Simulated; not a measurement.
Reactions of `CC(=O)CC(=O)C(F)(F)F`.

Gas-phase electronic energies from the program, PBE0-D4/def2-TZVP geometries. CCSD(T)/CBS adds triple-zeta CCSD(T) − MP2 to the extrapolated MP2 energy (def2 sets, frozen cores). This one scheme is used for every species. Double bonds are as drawn, so ΔE can hold a change between cis and trans. Functionals use def2-TZVPP. Triplets are unrestricted, without spin–orbit coupling. Elements past krypton have def2 core potentials. For Mo, Te outer-core shells are correlated without core-valence functions, which leaves a few kJ/mol of doubt a bond. One conformer a species, not always the lowest.

```tsv
reaction	ωB97X-V (kJ/mol)	revPBE-D4 (kJ/mol)	HF/CBS(def2) (kJ/mol)	ωB97M-V (kJ/mol)	CCSD(T)/CBS(def2) (kJ/mol)
`CC(=O)CC(=O)C(F)(F)F` + `CO/C(O)=C/C=O` → `CO/C(O)=C\C(=O)C(F)(F)F` + `CC(=O)CC=O`	29	23	36	29	30
`CC(=O)CC(=O)C(F)(F)F` + H₂ → `O=CCC(=O)C(F)(F)F` + CH₄	-33	-28	-52	-34	-34
`CC(=O)CC(=O)C(F)(F)F` + `CS(=O)(=O)c1ccccc1` → `Cc1ccc(S(C)(=O)=O)cc1` + `O=CCC(=O)C(F)(F)F`	24	19	26	24	23
`CC(=O)CC(=O)C(F)(F)F` + `CC(=O)c1ccccc1` → `O=C(CC(=O)C(F)(F)F)c1ccccc1` + acetone	0	0	1	0	0
`CC(=O)CC(=O)C(F)(F)F` + `O=Cc1ccccc1` → `O=C(CC(=O)C(F)(F)F)c1ccccc1` + acetaldehyde	5	6	10	5	4
`CC(=O)CC(=O)C(F)(F)F` + `COC=O` → `COC(=O)CC(=O)C(F)(F)F` + acetaldehyde	4	7	1	4	5
`CC(=O)CC(=O)C(F)(F)F` + `[OH][Mo](=[S])(=[S])[Cl]` → `C[O][Mo](=[S])(=[S])[Cl]` + `O=CCC(=O)C(F)(F)F`	71	68	63	74	71
`CC(=O)CC(=O)C(F)(F)F` → `O=CCC(=O)C(F)(F)F` + `[CH2]` (triplet)	481	462	322	473	470
`CC(=O)CC(=O)C(F)(F)F` + H₂Te → `FC(F)(F)[TeH]` + `CC(=O)CC=O`	32	16	39	31	27
`CC(=O)CC(=O)C(F)(F)F` + H₂ → `CC(=O)CC=O` + trifluoromethane	-52	-49	-85	-51	-55
```

Largest T1 diagnostic: 0.024, for `[OH][Mo](=[S])(=[S])[Cl]`.

Wall times of runs on species here (2 to 22 atoms): revPBE-D4/def2-TZVPP single point (22 runs), 0.1 to 9.5 s each on 2 to 11 threads, plus one NVIDIA H100 GPU for 9 of the runs; PBE0-D4/def2-TZVP vibrational analysis (17 runs), 0.15 s to 5 min each on 2 to 4 threads, plus one NVIDIA H100 GPU for 4 of the runs. They ran on various AMD EPYC, Arm Neoverse and Intel Xeon processors (where recorded). Some hosts and some GPUs were shared, so the times are rough. The program was a development build.
